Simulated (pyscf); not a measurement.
PySCF, gas phase, ωB97X-D3(BJ)/def2-SVP geometries.

Problem. For the elementary gas-phase step `[SiH3][Cl]` + `[Cl][Bi]=[Se]` -> `[SiH3][Se][Bi]([Cl])[Cl]` (singlet surface; Cl–Si broken, Bi–Cl, Se–Si formed), what barrier and reaction energy does ωB97M-D3(BJ)/def2-TZVP give, measured from the separated reactants?

Solution. ΔE‡ = 9.1 kcal/mol, ΔE = -23.5 kcal/mol. Zero-point energy shifts the barrier by +0.6 kcal/mol. It is an addition across a multiple bond or ene-type step, with an imaginary mode of 251i cm⁻¹. On the reactant side the descent ends in an adduct with a Bi–Cl contact, 9.1 kcal/mol under the separated species and 9.7 kcal/mol under the saddle at ωB97X-D3(BJ)/def2-TZVP. What is counted as formed (Bi–Cl) is already present as a longer contact in the reactant adduct; forming that adduct is a step of its own. At ωB97X-D3(BJ)/def2-TZVP the barrier from the zero used here is 0.6 kcal/mol. One saddle was located; it need not be the lowest between these sides. Elements up to Kr have no core potential and no relativistic terms here. Elements past Kr carry the def2 core potentials, without spin-orbit coupling.
